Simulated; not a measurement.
Species: Cf18+. Configuration: [Hg].

Method: scalar-relativistic Kohn-Sham, r2SCAN, spin-polarised, spherical densities, finite nucleus; meta-GGA in the generalised Kohn-Sham scheme; Fermi nuclear charge, rms radius 5.84 fm (estimated from 0.836 A^(1/3) + 0.57 fm); computed with a radial shooting solver on a logarithmic mesh with Libxc functionals.

Energy parts (eV):
total: -893076.72
kinetic: 1080272.10
electron-nucleus: -2257387.27
Hartree: 298052.10
exchange-correlation: -14013.64

Orbitals (lengths in bohr, moments of r in powers of bohr; <r^-3> diverges for s and p1/2; r(max) is where P^2 peaks):
orbital  occ.  eigenvalue (eV)    r(max)  <r^-3>
1s          2        -136013.1  0.007210       -
2s          2        -26415.47   0.04368       -
2p          6        -21498.08   0.03806   62480
3s          2        -7104.017    0.1241       -
3p          6        -5754.684    0.1285   15580
3d         10        -4692.380    0.1055    1622
4s          2        -2160.587    0.2755       -
4p          6        -1718.775    0.2972    4255
4d         10        -1311.609    0.2996   410.3
4f         14        -896.3870    0.2573   94.31
5s          2        -771.5062    0.5606       -
5p          6        -626.6243    0.6217    1137
5d         10        -480.8315    0.6838   99.71
6s          2        -363.4735     1.067       -

The highest occupied level is 6s at -363.47 eV. The electron density at the nucleus is 1.149e+07 e/bohr^3 (large components only). For comparison, the ionisation energy in NIST's Atomic Spectra Database is 368 eV (theoretical). In exact Kohn-Sham theory the highest level is minus the ionisation energy, but local and semilocal functionals leave it too shallow, through self-interaction and a potential that decays too fast; potentials with the right tail come closer. Summed over all electrons, <r^2> = 16.08 bohr^2, which gives a Langevin (diamagnetic) susceptibility term of -12.7 x 10^-6 cm^3/mol. The density falls to 0.001 e/bohr^3 at r = 2.04 bohr.

Beside tabulated values, note that scalar-relativistic runs lack spin-orbit coupling.

The run behind this took 0.25 s of wall time on one thread (processor not recorded).
